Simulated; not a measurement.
Reactions of C$_{4}$H$_{4}$Se (`C=CC#C[SeH]`).

Isolated molecules relaxed with PBE0-D4/def2-TZVP; ΔE leaves out vibrations. CBS: MP2 limit from def2 TZ/QZ plus the TZ coupled-cluster correction, frozen cores. This one scheme is used for every species. def2 core potentials past Kr. For Se, Sn outer-core shells are correlated without core-valence functions, which leaves a few kJ/mol of doubt a bond. Scalar relativity is left out up to krypton. One conformer a species, not always the lowest.

Order these by ΔE at CCSD(T)/CBS, lowest first. (Best estimate.)
A. `C=CC#C[SeH]` + `[ZnH2]` → `C=[CH][ZnH]` + `C#C[SeH]`
B. `C=CC#C[SeH]` + acetic acid → `C=COC(C)=O` + `C#C[SeH]`
C. `C=CC#C[SeH]` + `C[O][SnH3]` → `C[O][SnH2][SeH]` + `C#CC=C`
D. `C=CC#C[SeH]` → `C1=CC[Se]C=1`
E. `C=CC#C[SeH]` + fluoromethane → `C=CC#CCF` + H₂Se
F. `C=CC#C[SeH]` + disilane → `[SiH3][SiH2][SeH]` + `C#CC=C`
G. `C=CC#C[SeH]` + acetonitrile → `N#CC[SeH]` + `C#CC=C`

C (-32.1 kcal/mol), F (-24.8 kcal/mol), E (-3.3 kcal/mol), A (+1.8 kcal/mol), G (+5.9 kcal/mol), B (+15.0 kcal/mol), D (+23.7 kcal/mol).

Largest T1 diagnostic: 0.033, for `C1=CC[Se]C=1`, so its coupled-cluster energy is less sure.

Wall times of runs on species here (3 to 12 atoms): PBE0-D4/def2-TZVP relaxation (17 runs), 2.1 to 80 s each; PBE0-D4/def2-TZVP vibrational analysis (14 runs), 4.5 s to 7.6 min each. They ran on 2 to 4 threads of various AMD EPYC, Arm Neoverse and Intel Xeon processors (where recorded). Some hosts were shared with other jobs. The program was a development build.
